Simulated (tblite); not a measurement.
CH8GeOSSi.
Bonds: C1–S2, S2–Ge3, Ge3–O4, O4–Si5. Hydrogens: H6, H7, H8 on C1; H9, H10 on Ge3; H11, H12, H13 on Si5.

Computed with GFN2-xTB (tblite), gas phase: L-BFGS steps from a force-field or distance-geometry start until the largest atomic force falls under 0.01 eV/Å.

Step 57: E = -470.4309 eV
```
atom  x, y, z in Å  |  force x, y, z in eV/Å
C1      2.0913    0.8866    0.0376    0.013  -0.002  -0.032
S2      1.3360    0.4648    1.6525    0.021   0.024  -0.084
Ge3     0.1218   -1.2538    1.0161   -0.043   0.029   0.011
O4     -0.9494   -0.7595   -0.2713    0.018   0.026   0.033
Si5    -2.1568    0.2631   -0.6651    0.048  -0.063   0.024
H6      2.6751    1.7854    0.2026    0.001   0.010   0.007
H7      1.3184    1.0761   -0.7038   -0.017  -0.012   0.061
H8      2.7419    0.0808   -0.2940   -0.023   0.000   0.037
H9      0.9149   -2.3377    0.3255   -0.005  -0.022  -0.013
H10    -0.7253   -1.7505    2.1613    0.005  -0.029   0.005
H11    -3.3796   -0.2025   -0.0123    0.003   0.016   0.000
H12    -1.8236    1.6223   -0.2288   -0.004  -0.005  -0.007
H13    -2.1690    0.1254   -2.1163   -0.018   0.027  -0.040
```

Step 58: E = -470.4319 eV
```
atom  x, y, z in Å  |  force x, y, z in eV/Å
C1      2.0688    0.8934    0.0319    0.011  -0.002  -0.037
S2      1.3457    0.4471    1.6533    0.017   0.039  -0.050
Ge3     0.1221   -1.2671    1.0257   -0.002  -0.004   0.018
O4     -0.9503   -0.7724   -0.2572    0.002   0.031   0.019
Si5    -2.1371    0.2669   -0.6682    0.045  -0.049   0.014
H6      2.6538    1.7908    0.1981    0.007   0.019   0.012
H7      1.2811    1.0921   -0.6905   -0.023  -0.011   0.045
H8      2.7142    0.0945   -0.3238   -0.014  -0.014   0.029
H9      0.9100   -2.3573    0.3364   -0.015  -0.012  -0.012
H10    -0.7159   -1.7617    2.1785   -0.005  -0.024   0.004
H11    -3.3732   -0.1757   -0.0258   -0.001   0.009   0.001
H12    -1.7902    1.6242   -0.2351   -0.001  -0.009  -0.006
H13    -2.1332    0.1257   -2.1194   -0.022   0.027  -0.036
```

Step 59: E = -470.4326 eV
```
atom  x, y, z in Å  |  force x, y, z in eV/Å
C1      2.0513    0.8989    0.0267    0.008   0.007  -0.027
S2      1.3556    0.4330    1.6532    0.007   0.039  -0.007
Ge3     0.1233   -1.2777    1.0343    0.033  -0.023   0.018
O4     -0.9520   -0.7822   -0.2437    0.002   0.019   0.006
Si5    -2.1210    0.2688   -0.6713    0.025  -0.016   0.004
H6      2.6367    1.7957    0.1952    0.009   0.018   0.004
H7      1.2498    1.1040   -0.6775   -0.025  -0.006   0.019
H8      2.6917    0.1055   -0.3482   -0.002  -0.023   0.017
H9      0.9066   -2.3730    0.3454   -0.025  -0.004  -0.012
H10    -0.7078   -1.7705    2.1917   -0.014  -0.021   0.010
H11    -3.3691   -0.1531   -0.0387   -0.001   0.001   0.002
H12    -1.7623    1.6241   -0.2402    0.000  -0.012  -0.007
H13    -2.1070    0.1268   -2.1229   -0.018   0.022  -0.026
```

Step 60: E = -470.4329 eV
```
atom  x, y, z in Å  |  force x, y, z in eV/Å
C1      2.0352    0.9040    0.0219   -0.003  -0.004  -0.020
S2      1.3664    0.4201    1.6549    0.006   0.035  -0.010
Ge3     0.1262   -1.2883    1.0431    0.042  -0.023   0.016
O4     -0.9543   -0.7916   -0.2295   -0.011   0.026  -0.007
Si5    -2.1066    0.2709   -0.6747    0.016  -0.013   0.002
H6      2.6205    1.8006    0.1927    0.009   0.011  -0.007
H7      1.2196    1.1151   -0.6649    0.000  -0.010   0.020
H8      2.6714    0.1156   -0.3720   -0.019   0.000   0.024
H9      0.9037   -2.3875    0.3525   -0.030   0.000  -0.012
H10    -0.7008   -1.7785    2.2047   -0.015  -0.020   0.010
H11    -3.3671   -0.1316   -0.0522    0.020   0.000  -0.005
H12    -1.7353    1.6240   -0.2452   -0.002  -0.018  -0.010
H13    -2.0832    0.1276   -2.1273   -0.012   0.017  -0.001
```

Q: Estimate the geometry and energy of step 61. (The exact step hangs on the optimiser's Hessian estimate; all steps are aligned on step 60, rigid shifts and turns removed.)

A: E = -470.4329 eV, largest force 0.079 eV/Å
```
atom  x, y, z in Å  |  force x, y, z in eV/Å
C1      2.0312    0.9055    0.0195    0.011   0.040   0.023
S2      1.3683    0.4203    1.6507   -0.023   0.006   0.075
Ge3     0.1269   -1.2905    1.0456    0.045  -0.011   0.008
O4     -0.9550   -0.7919   -0.2260    0.053  -0.040   0.006
Si5    -2.1015    0.2700   -0.6760   -0.020   0.050  -0.025
H6      2.6166    1.8021    0.1925    0.008   0.001  -0.028
H7      1.2125    1.1164   -0.6599   -0.040   0.015  -0.044
H8      2.6637    0.1176   -0.3754    0.031  -0.040  -0.015
H9      0.9021   -2.3922    0.3568   -0.027  -0.001  -0.020
H10    -0.7002   -1.7819    2.2060   -0.018  -0.015   0.018
H11    -3.3613   -0.1281   -0.0539   -0.016  -0.009   0.007
H12    -1.7269    1.6216   -0.2463   -0.001  -0.004  -0.008
H13    -2.0807    0.1316   -2.1294   -0.004   0.008   0.003
```

The energy changes by 0.0000 eV. The first-order estimate −F·Δx gives -0.0007 eV and the mean of the old and new forces, exact on a quadratic surface, 0.0000 eV. The step makes an angle of 72° with the force vector and moves no atom by more than 0.009 Å.

The cost below is that of the whole relaxation. The run took 0.38 s of wall time on an Arm Neoverse V2 with one thread, shared host with 192 logical CPUs at a one-minute load of 48.
